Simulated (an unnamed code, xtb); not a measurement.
Two isomers of C5H8FNS

Structure X: `C[C@H](C#N)S[C@@H](C)F`, a singlet. Structure Y: `C[C@H](F)SCCC#N`, a singlet. Both are isolated molecules in the gas phase, relaxed with r2SCAN-D4/def2-SVP, each in the lowest conformer that the search found.

X (Å):

```xyz
16

C     0.5216   -0.4821   -0.9054
C    -0.3495   -1.2673    0.0782
C    -1.7735   -0.9934   -0.0968
C    -0.3517    0.7162    2.0844
C    -0.3454    1.0466    3.5584
F     0.5344    1.5616    1.4282
N    -2.8985   -0.7244   -0.2256
S     0.1153   -1.0250    1.8498
H     1.5784   -0.7278   -0.7300
H     0.3906    0.5988   -0.7657
H     0.2557   -0.7462   -1.9409
H    -0.1976   -2.3521   -0.0628
H    -1.3464    0.8708    1.6284
H    -0.5636    2.1175    3.6831
H    -1.1063    0.4615    4.0933
H     0.6433    0.8399    3.9954
```

Y (Å):

```xyz
16

C     0.7536   -0.9789    3.5879
C     0.6249   -0.9800    2.0840
C    -0.9469   -0.6439   -0.1887
C    -0.0396    0.3103   -0.9831
C    -0.0942    0.0359   -2.4146
F     1.6764   -0.2406    1.5434
N    -0.1600   -0.2145   -3.5484
S    -0.9782   -0.2852    1.5934
H     1.7509   -1.3516    3.8640
H    -0.0094   -1.6232    4.0470
H     0.6424    0.0439    3.9778
H     0.7081   -1.9970    1.6592
H    -1.9906   -0.5517   -0.5278
H    -0.6471   -1.6934   -0.3457
H     1.0012    0.2207   -0.6342
H    -0.3442    1.3547   -0.8021
```

Quicker runs give these differences E(Y) − E(X): GFN2-xTB +0.007 eV; HF/STO-3G −0.056 eV (at GFN2-xTB geometries); r2SCAN-D4/def2-SVP//GFN2-xTB −0.032 eV.

Task: Estimate E(Y) − E(X) at the level CCSD(T)/def2-SVP + ΔMP2/def2-TZVPP.

Result: Too close to call at this level: CCSD(T)/def2-SVP + ΔMP2/def2-TZVPP gives E(Y) − E(X) = −0.041 eV.

The same difference at several levels:

```json
{"level": "GFN2-xTB", "geometry": "GFN2-xTB", "E(Y) − E(X) (eV)": "+0.007", "departure from the last row (eV)": "+0.049", "job, with rough time for the two": "optimisation"}
{"level": "HF/STO-3G", "geometry": "GFN2-xTB", "E(Y) − E(X) (eV)": "−0.056", "departure from the last row (eV)": "−0.014", "job, with rough time for the two": "single point, 0.48 s"}
{"level": "r2SCAN-D4/def2-SVP//GFN2-xTB", "geometry": "GFN2-xTB", "E(Y) − E(X) (eV)": "−0.032", "departure from the last row (eV)": "+0.009", "job, with rough time for the two": "single point, 4.3 s"}
{"level": "r2SCAN-D4/def2-SVP", "geometry": "r2SCAN-D4/def2-SVP", "E(Y) − E(X) (eV)": "−0.027", "departure from the last row (eV)": "+0.014", "job, with rough time for the two": "optimisation, 41 s"}
{"level": "HF/def2-SVP", "geometry": "r2SCAN-D4/def2-SVP", "E(Y) − E(X) (eV)": "−0.121", "departure from the last row (eV)": "−0.080", "job, with rough time for the two": "part of the CCSD(T) run"}
{"level": "MP2/def2-SVP", "geometry": "r2SCAN-D4/def2-SVP", "E(Y) − E(X) (eV)": "−0.001", "departure from the last row (eV)": "+0.041", "job, with rough time for the two": "part of the CCSD(T) run"}
{"level": "CCSD(T)/def2-SVP", "geometry": "r2SCAN-D4/def2-SVP", "E(Y) − E(X) (eV)": "−0.017", "departure from the last row (eV)": "+0.025", "job, with rough time for the two": "single point"}
{"level": "CCSD(T)/def2-SVP + ΔMP2/def2-TZVPP", "geometry": "r2SCAN-D4/def2-SVP", "E(Y) − E(X) (eV)": "−0.041", "departure from the last row (eV)": "", "job, with rough time for the two": "single point, 2.3 min"}
```

As drawn, both hold the same kinds of bond in the same numbers. Structure X has 2 methyl groups, Y 1.

The largest departure from CCSD(T)/def2-SVP + ΔMP2/def2-TZVPP is that of HF/def2-SVP, 0.080 eV. The last row adds to CCSD(T) the change of the MP2 difference between the two basis sets, here −0.025 eV.

With thermal terms from frequencies at re-optimised GFN2-xTB minima (ideal gas, soft modes damped towards free rotors, one conformer each, 298.15 K, 1 atm): on the last row, ΔE + ΔZPE = −0.036, ΔH = −0.041, ΔG = −0.043 eV.

The correlated steps freeze 12 core orbitals. Codes used: unnamed code, xtb 6.7.1; the last row on 4 threads of Arm Neoverse V1 on a shared host.

Wall time of the runs with 16 atoms in the input: unnamed code (10 runs), 0.24 to 56 s each. They ran on 4 threads of Arm Neoverse V1. The times give a sense of scale. The machines were shared, so the times are rough. The unnamed code was a development build.
